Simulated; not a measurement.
Reactions of CH₈O₂Si₂, SMILES `C[SiH2][SiH](O)O`.

Computed with an electronic-structure code on PBE0-D4/def2-TZVP structures; ΔE is electronic, products minus reactants. CBS: MP2 limit from def2 TZ/QZ plus the TZ coupled-cluster correction, frozen cores. This one scheme is used for every species. Open shells (•) are unrestricted, without spin–orbit coupling. One conformer a species, not always the lowest.

Task: Order these by ΔE at CCSD(T)/CBS, lowest first. (An estimate is asked.)
A. `C[SiH2][SiH](O)O` → `C[SiH](O)O` + `[SiH2]`
B. `C[SiH2][SiH](O)O` + `NCN` → `CNCN` + `O[SiH](O)[SiH3]`
C. `C[SiH2][SiH](O)O` → `CO[SiH](O)[SiH3]`
D. `C[SiH2][SiH](O)O` → `[CH3]`• + `O[SiH](O)[SiH2]`•
E. `C[SiH2][SiH](O)O` → `C[SiH2]O` + `O[SiH]`
F. `C[SiH2][SiH](O)O` → `O[SiH2]C[SiH2]O`
G. `C[SiH2][SiH](O)O` + NH₃ → `C[SiH2][SiH](N)O` + H₂O
H. `C[SiH2][SiH](O)O` → `C[SiH3]` + `O[Si]O`

Result: F (-19.1 kJ/mol), G (+38.1 kJ/mol), B (+63.4 kJ/mol), C (+90.3 kJ/mol), H (+113.9 kJ/mol), E (+189.1 kJ/mol), A (+208.6 kJ/mol), D (+370.9 kJ/mol).

Largest T1 diagnostic: 0.016, for `O[SiH]`.

Wall times of runs on species here: PBE0-D4/def2-TZVP vibrational analysis (14 runs), 0.8 s to 4.1 min each. They ran on 2 to 4 threads of various AMD EPYC and Arm Neoverse processors (where recorded), plus one NVIDIA H100 GPU for one of the runs. Some shared hosts and GPUs; development build.
